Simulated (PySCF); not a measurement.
## Computed data sheet: `O=CC1=CC=C(F)C=C1`

Compound: C7H5FO.
Numbering: `[O:1]=[CH:2][c:3]1[cH:4][cH:5][c:6]([F:7])[cH:8][cH:9]1` (hydrogens: H10 on C2; H11 on C4; H12 on C5; H13 on C8; H14 on C9)

Some functional groups and rings: aldehyde, benzene ring and C–F bond.

**PBE0-D3(BJ)/def2-TZVP geometry optimisation, gas phase (PySCF)**

```
Point group                  : Cs
Rotational constants A, B, C : 5.163, 0.985, 0.827 GHz
```

**B97-2/pcSseg-2 ground state and GIAO shieldings, non-relativistic (PySCF)**

```
Dipole moment                                               : 2.37 D
HOMO energy                                                 : -7.37 eV
LUMO energy                                                 : -1.99 eV
HOMO–LUMO gap                                               : 5.38 eV
13C chemical shifts (computed TMS as zero) by class         : 195.5 (C2), 177.4 (C6), 140.6 (C4/C9), 138.9 (C3), 121.9 (C5/C8) ppm
1H chemical shifts (computed TMS as zero) by class          : 10.27 (H10), 8.23 (H11/H14), 7.40 (H12/H13) ppm
Isotropic shieldings of nuclei other than C and H, by class : -296 (O1), 279 (F7) ppm
```

Monoisotopic mass (most abundant isotopes): 124.0324 u.

With B = h/(8π²I), that is 505.379 GHz u Å² over I, the principal moments of inertia are 97.9, 513.0 and 610.9 u Å² (most abundant isotopes); the inertial defect Ic − Ia − Ib is 0.0 u Å² (zero for a rigid planar frame, negative otherwise). In atomic units the dipole is 0.93 e·bohr (1 au = 2.5417 D). The rotational constants make it an asymmetric top with κ = (2B − A − C)/(A − C) = -0.93, nearer the prolate limit (−1).

Geometry: PBE0-D3(BJ)/def2-TZVP, one conformer, isolated molecule. NMR classes are plain means over equivalent atoms (diastereotopic ones count apart unless rotation or inversion swaps them), as if these changed places fast; in this geometry the members of some classes differ.

The values belong to the conformer `[O:1]=[CH:2][c:3]1[cH:4][cH:5][c:6]([F:7])[cH:8][cH:9]1`: O1–C2–C3–C4 0°.

Wall-clock times with 14 atoms in the input: B97-2/pcSseg-2 NMR shielding, 45 s; PBE0-D3(BJ)/def2-TZVP geometry optimisation, 4.6 min. They ran on 2 threads of Intel Xeon Platinum 8375C. This isn't a like-for-like benchmark. The hosts were shared with other jobs, which can slow a run.
